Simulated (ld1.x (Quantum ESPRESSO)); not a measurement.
# Scattering properties, TM potential for Fm (Z = 100)

fermium (Fm), norm-conserving Troullier–Martins (Kleinman–Bylander form), made with ld1.x (Quantum ESPRESSO) 7.5 (PBE, scalar-relativistic). Core [Rn], reference 5f12 6d0 7s1 7p0 (charge +1). Waves: 7s (bound): rc 2.60 bohr; 6d (bound, empty): rc 3.35 bohr; 5f (bound): rc 1.32 bohr; 7p (bound, empty): rc 4.20 bohr. Local part: the p channel. Core correction: Bessel-smoothed model core, default radius (core density twice the valence density).

The phase is arctan(r·u′/u) with u = r·R(r), unwrapped; energies in Ry, scanned from -3 to 5 Ry. A pole is an energy at which the radial function vanishes at the test radius. The pseudo phase is shifted by a multiple of π to meet the all-electron one at the reference energy, and phase errors are pseudo minus all-electron; the curves can meet again beyond the range given. Levels narrower than the energy grid can be missing from the lists of poles. n/a: not evaluated, since a narrow level or a reset projector energy made the automatic matching unsafe.

For each channel, where are the poles, and over which energies does the pseudopotential scatter like the atom?

```
channel  radius (bohr)  reference energy (Ry)  poles, all-electron      poles, pseudo  unbroken range about the reference energy with phases within 0.05 rad  phase error 1 Ry above the reference energy (rad)
      s           4.54                  -0.70          -0.41, 2.26  -0.41, 1.54, 3.76                                                              below 0.4                                             -0.032
      p           4.54                  -0.38           0.37, 3.39         0.33, 2.50                                                                    n/a                                                n/a
      d           4.54                  -0.46          -0.31, 1.68        -0.30, 2.22                                                              below 0.1                                             +0.780
      f           4.54                  -0.87           1.14, 3.69               1.74                                                                    n/a                                                n/a
```

Phases in the d channel:

```tsv
E (Ry)	all-electron	pseudo
-3.00	1.435	1.435
-2.76	1.428	1.428
-2.52	1.420	1.420
-2.28	1.411	1.411
-2.04	1.399	1.400
-1.80	1.385	1.386
-1.56	1.366	1.367
-1.32	1.339	1.340
-1.08	1.295	1.298
-0.84	1.205	1.210
-0.60	0.764	0.776
-0.36	-1.476	-1.472
-0.12	-1.745	-1.727
0.12	-1.922	-1.868
0.36	-2.316	-2.089
0.60	-3.656	-2.750
0.84	-4.353	-3.953
1.08	-4.545	-4.376
1.32	-4.634	-4.527
1.56	-4.690	-4.605
1.80	-4.733	-4.654
2.04	-4.773	-4.690
2.28	-4.817	-4.719
2.52	-4.877	-4.746
2.76	-4.981	-4.772
3.00	-5.265	-4.801
3.24	-6.566	-4.837
3.48	-7.445	-4.888
3.72	-7.642	-4.976
3.96	-7.723	-5.183
4.20	-7.769	-6.011
4.44	-7.801	-7.255
4.68	-7.824	-7.566
4.92	-7.844	-7.676
```

Run time: the calculation behind this needed 6.2 s on one thread (processor not recorded).
